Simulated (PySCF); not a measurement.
Isomers of C5H8O2, one conformer each. Computed with core-valence-separated Tamm–Dancoff BHandHLYP/aug-pcX-1 (pcseg-1 on H) in PySCF, non-relativistic, gas phase, PBE0-D3(BJ)/def2-SVP geometry. BHandHLYP without relativity tends to put these K edges a few eV too low, so spacings mean more than positions.

P. `CC(=O)/C=C(/C)O`
Q. `C=CC(=O)OCC`

Main lines, eV (oscillator strength):
1. C K: 283.1 (0.010), 283.5 (0.078), 283.8 (0.080), 285.2 (0.042), 285.4 (0.016); O K: 529.1 (0.039), 531.4 (0.022), 534.9 (0.004)
2. C K: 281.9 (0.063), 282.4 (0.045), 285.0 (0.077), 285.4 (0.009), 286.2 (0.030); O K: 529.1 (0.040), 532.3 (0.018), 534.0 (0.007), 535.0 (0.010), 535.1 (0.022)
Listed: the first five lines at most of each edge with a tenth or more of its strongest line's intensity; roots within 0.03 eV on the same or equivalent atoms are summed. Only the lowest roots were sought, and the top ones are left out.

Task: Which spectrum belongs to which isomer?

Result: 1 = P, 2 = Q.
- P: first C line listed at 283.1 eV, hole on the alkene CH carbon; first O line listed at 529.1 eV, hole on the ketone oxygen (1s→π*).
- Q: first C line listed at 281.9 eV, hole on the terminal =CH2 carbon (1s→π*); first O line listed at 529.1 eV, hole on the ester carbonyl oxygen (1s→π*).

Task: What are the ground-state energies of the isomers at BHandHLYP/aug-pcX-1 (pcseg-1 on H), relative to the lowest?

Result: P 0.0, Q 42.0 kJ/mol (electronic energies on these geometries, no dispersion or zero-point terms).

Of two timed runs behind this (inputs of 15 atoms), the shorter needed 25 s of wall time and the longer 80 s, on one thread of Arm Neoverse V1 (where recorded). Some hosts were shared with other jobs, which can slow a run.
